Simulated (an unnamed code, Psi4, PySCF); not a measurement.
Lewis adduct: BFH2 (SMILES BF) (first 4 atoms) with NH3 (SMILES N); geometry from B3LYP-D3(BJ)/def2-TZVP, rigid monomers moved along the line of their centres of mass till B1···N5 is 1.91 Å.
(charge 0, multiplicity 1):
```csv
atom,x (Å),y (Å),z (Å)
B,-0.1265,-0.3731,1.4373
F,0.9369,0.3792,0.9221
H,-1.2210,0.0935,1.2095
H,-0.0257,-1.5662,1.2531
N,0.0086,-0.2256,3.3389
H,-0.0417,0.7578,3.5929
H,0.9158,-0.5813,3.6298
H,-0.7157,-0.7296,3.8425
```

Interaction energies are E(AB) − E(A) − E(B) at the monomers' geometry in the complex; basis-set methods are counterpoise corrected. Rows marked so take none.

Cores are frozen in the correlated methods. CBS: X⁻³ extrapolation of the correlation energy, Hartree–Fock from the larger set. Rows in 6-31G* carry no dispersion term and start afresh at each structure (6-31G* with six Cartesian d functions).

Codes used: unnamed code (Gaussian orbitals); Psi4 for SAPT; PySCF for 6-31G* rows, the dispersion terms. Each number belongs to the level named beside it.

```
level                                                     interaction energy (kJ/mol)
--------------------------------------------------------  ---------------------------
PBE/def2-TZVPPD                                                                -136.9
PBE-D3(BJ)/def2-TZVPPD                                                         -141.7
B3LYP/6-31G* (no counterpoise)                                                 -143.5
PBE0-D3(BJ)/def2-TZVPPD                                                        -146.4
M06-2X/6-31G* (no counterpoise)                                                -157.6
wB97X-V/def2-TZVPPD                                                            -138.0
SCS-MP2/aug-cc-pVTZ                                                            -128.4
MP2/CBS(aug-cc-pVDZ, aug-cc-pVTZ) + ΔCCSD(T)/aug-cc-pVDZ                       -134.0
SAPT0/jun-cc-pV(D+d)Z                                                             [?]
```

**Question.** Some entries are withheld; supply them.

**Answer.** 
- SAPT0/jun-cc-pV(D+d)Z, interaction energy (kJ/mol): -149.8

The unnamed code is a first-principles code.
